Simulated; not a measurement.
`[OH][GaH][CH]=S`, charge 0, multiplicity 1.

**Question.** Give a relaxed structure at PBE0-D4/def2-TZVP. (Best estimate.)

**Answer.** The calculation gave: 
```xyz
7

O    -0.881    1.528   -0.720
Ga   -0.616   -0.083    0.011
C     1.292   -0.498    0.286
S     1.748   -1.915    0.905
H    -1.800    1.759   -0.869
H    -1.805   -1.022    0.369
H     2.061    0.231    0.017
```
Point group Cs.

Wall-clock time of a run on this molecule: PBE0-D4/def2-TZVP vibrational analysis, 87 s. It ran on 2 threads of Intel Xeon Platinum 8488C. Shared host; development build.
